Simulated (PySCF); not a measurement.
1-butanol (C4H10O), SMILES CCCCO.

Geometry optimised at PBE0-D3(BJ)/def2-SVP. The values are those of a single conformer.

Two levels are set side by side: PBE/def2-TZVP (PySCF) and ωB97X/def2-TZVP (PySCF). Same geometry, gas phase. Differences are taken from unrounded values.

```
quantity                      ωB97X    PBE  PBE minus ωB97X
---------------------------  ------  -----  ---------------
orbital gap (eV)              13.49   6.36            -7.12
highest occupied level (eV)  -10.29  -6.09             4.20
lowest empty level (eV)        3.20   0.27            -2.92
dipole moment (D)              1.56   1.44            -0.12
mean polarisability (bohr³)    54.6   57.2              2.6
```

PBE's occupied levels lie high since its potential decays too fast outside the molecule; exact exchange lowers them and widens the gap. PBE's more diffuse valence density responds more strongly to a field. Differences between two approximate levels are no errors against the true value.

Rough cost on one machine, each run with all the roots and properties that it gave: ωB97X against PBE within a factor of 2.
